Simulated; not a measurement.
iodine monochloride (ClI), singlet, at a GFN2-xTB geometry (core potentials on I).

The input:
Input:
```yaml
crystal:
  periodic: [false, false, false]
  atoms:
    - {symbol: Cl, position_ang: [-0.00000000, -0.00000000, -1.74625450]}
    - {symbol: I, position_ang: [0.00000000, 0.00000000, 0.56011937]}
basis:
  gaussian:
    orbitals: def2-SVPD
hamiltonian:
  xc: b3lyp5
accuracy: high
```

What does this run give for the total energy, number of basis functions?


| Quantity | Value |
|---|---|
| total energy | -757.701782 Ha |
| number of basis functions | 62 |
